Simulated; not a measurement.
Species: Cm48+. Configuration: [Kr] 4d10 4f2. Calculated with a radial shooting solver on a logarithmic mesh with Libxc functionals: Dirac Kohn-Sham, relativistic LDA (MacDonald-Vosko exchange, VWN5 correlation), spin-unpolarised, spherical densities, finite nucleus; open shells fill j = l - 1/2 first; Fermi nuclear charge, rms radius 5.8153 fm.

Radial electron density D(r) = 4 pi r^2 rho(r):

```
   r/bohr * D(r) (the largest magnitude, 187, reaches the edge; | marks zero)
 0.001731 |               *
 0.001952 |                 *
   0.0022 |                    *
 0.002481 |                      *
 0.002797 |                         *
 0.003154 |                            *
 0.003528 |                               *
 0.003977 |                                 *
 0.004485 |                                    *
 0.005056 |                                       *
 0.005701 |                                         *
 0.006428 |                                          *
 0.007247 |                                           *
 0.008171 |                                            *
 0.009213 |                                           *
  0.01039 |                                          *
  0.01171 |                                         *
  0.01321 |                                        *
  0.01489 |                                      *
  0.01679 |                                      *
  0.01893 |                                      *
  0.02134 |                                        *
  0.02406 |                                           *
  0.02713 |                                              *
  0.03059 |                                                  *
  0.03449 |                                                     *
  0.03889 |                                                      *
  0.04384 |                                                     *
  0.04943 |                                                   *
  0.05574 |                                                *
  0.06284 |                                             *
  0.07085 |                                            *
  0.07989 |                                             *
  0.09007 |                                                *
   0.1016 |                                                   *
   0.1145 |                                                   *
   0.1291 |                                               *
   0.1456 |                                       *
   0.1628 |                                *
   0.1836 |                          *
    0.207 |                        *
   0.2334 |                         *
   0.2631 |                           *
   0.2967 |                          *
   0.3345 |                      *
   0.3771 |               *
   0.4252 |         *
   0.4794 |    *
   0.5406 | *
   0.6095 |*
   0.6872 *
   0.7748 *
   0.8736 *
    0.985 *
```

D(r) has 4 maxima, at r = 0.00817, 0.0398, 0.108, 0.272 bohr, and minima at 0.0171, 0.0703, 0.207 bohr, inside which lie 2.09, 10.93, 29.52 electrons.

Time and hardware: the run behind this took 0.12 s of wall time on one thread (processor not recorded).
